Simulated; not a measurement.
Species: neutral zirconium. Configuration: [Kr] 4d1 5s2 6s1 (not the ground configuration).

Method: scalar-relativistic Kohn-Sham, AM05, spin-unpolarised, spherical densities, point nucleus; computed with a radial shooting solver on a logarithmic mesh with Libxc functionals.

Energy parts (Ry):
| part | energy |
|---|---|
| total | -7189.17388 |
| kinetic | 7390.36834 |
| electron-nucleus | -17300.04801 |
| Hartree | 2940.21073 |
| exchange-correlation | -219.70494 |

Orbitals (lengths in bohr, moments of r in powers of bohr; <r^-3> diverges for s and p1/2):
| orbital | occ. | eigenvalue (Ry) | <r^-3> | <r> |
|---|---|---|---|---|
| 1s | 2 | -1308.837 | - | 0.03710 |
| 2s | 2 | -181.8295 | - | 0.1628 |
| 2p | 6 | -162.2784 | 2150 | 0.1418 |
| 3s | 2 | -30.17978 | - | 0.4591 |
| 3p | 6 | -23.81314 | 346.2 | 0.4626 |
| 3d | 10 | -13.34707 | 45.08 | 0.4526 |
| 4s | 2 | -4.47700 | - | 1.206 |
| 4p | 6 | -2.84568 | 46.45 | 1.354 |
| 4d | 1 | -0.64714 | 2.960 | 2.020 |
| 5s | 2 | -0.57402 | - | 3.319 |
| 6s | 1 | -0.10230 | - | 9.178 |

The highest occupied level is 6s at -1.392 eV. The density falls to 0.001 e/bohr^3 at r = 4.74 bohr. Summed over all electrons, <r^2> = 143.4 bohr^2, which gives a Langevin (diamagnetic) susceptibility term of -114 x 10^-6 cm^3/mol.

The run behind this took 0.14 s (wall time) on one thread (processor not recorded).
